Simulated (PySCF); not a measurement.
# Spinor energies of Po⁺ (polonium, charge +1)

Start: [Xe] 4f14 5d10 6s1 6p4; 6s1/2 filled at m_j = +1/2; 6p1/2 filled at m_j = +1/2; 6p3/2 filled at m_j = -1/2, +1/2, +3/2. Calculated with PySCF 2.14 in x2c-SVPall-2c with one added diffuse shell each of s, p type (8s12p7d2f, 93 functions): generalised Hartree-Fock with the X2C-1e Hamiltonian and a Gaussian nucleus; one run each with spin-orbit coupling (SO) switched off, then screened by Boettger's factors. This is a chosen level, not necessarily the ground level.

```
spinor shell  electrons  ε, spin-free (eV)  ε, screened SO (eV)  weight of nominal j (screened SO)  rms radius, screened SO (bohr)
       1s1/2          2           -93646.4             -93600.6                              1.000                          0.0175
       2s1/2          2           -17071.6             -17056.5                              1.000                          0.0706
       2p1/2          2           -14588.8             -16372.2                              1.000                          0.0596
       2p3/2          4           -14588.8             -13910.3                              1.000                          0.0682
       3s1/2          2            -4225.7              -4220.1                              1.000                           0.180
       3p1/2          2            -3508.6              -3911.4                              1.000                           0.172
       3p3/2          4            -3508.6              -3350.7                              1.000                           0.189
       3d3/2          4            -2783.5              -2850.7                              1.000                           0.166
       3d5/2          6            -2783.5              -2733.4                              1.000                           0.170
       4s1/2          2            -1031.2              -1029.0                              1.000                           0.393
       4p1/2          2            -792.43              -892.83                              1.000                           0.396
       4p3/2          4            -792.43              -752.02                              1.000                           0.431
       4d3/2          4            -515.76              -530.07                              1.000                           0.440
       4d5/2          6            -515.76              -503.75                              1.000                           0.447
       4f5/2          6            -211.01              -212.95                              1.000                           0.465
       4f7/2          8            -211.01              -207.06                              1.000                           0.467
       5s1/2          2            -207.21              -206.30                              1.000                           0.867
       5p1/2          2            -136.82              -156.33                              1.000                           0.921
       5p3/2          4            -136.82              -128.40                              1.000                            1.01
       5d3/2          4            -52.890              -54.447                              0.989                            1.24
       5d5/2          6            -52.890              -50.719                              0.992                            1.25
       6s1/2          1            -34.384              -33.846                              1.000                            2.19
       6p3/2          3            -17.685              -17.462                              0.590                            2.78
       6p1/2          1            -17.685              -19.525                              0.654                            2.64
```

| quantity | spin-free | screened SO |
| --- | --- | --- |
| E (hartree) | -22173.06814 | -22217.60571 |
| M_J | 5/2 | 5/2 |
| ⟨J²⟩ | 8.769 | 8.769 |
| ⟨L²⟩ | 2.002 | 2.531 |
| ⟨S²⟩ | 3.767 | 3.757 |

Each row is a mean over spinors that exchange with the open shell spreads, by up to 5.283 eV (6p3/2).

Rows whose weight is well below 1 are mixtures of j = l ± 1/2: exchange outweighs spin-orbit coupling there, and the label is only the starting occupation.

Breit and QED terms are absent; they matter most for the inner s and p1/2 levels.

Densities and radii are taken from the X2C orbitals without a picture-change correction, which distorts them close to the nucleus.

Without spin-orbit coupling the j labels of p, d and f shells carry no meaning; the spin-free column gives the mean over the occupied spinors of each nl shell.

Run times: of two timed runs behind this, the shorter took 4.8 s of wall time and the longer 9.9 s, on one thread of Arm Neoverse N1. The hosts were shared with other jobs. Work shared with other runs, such as the integrals, isn't counted.
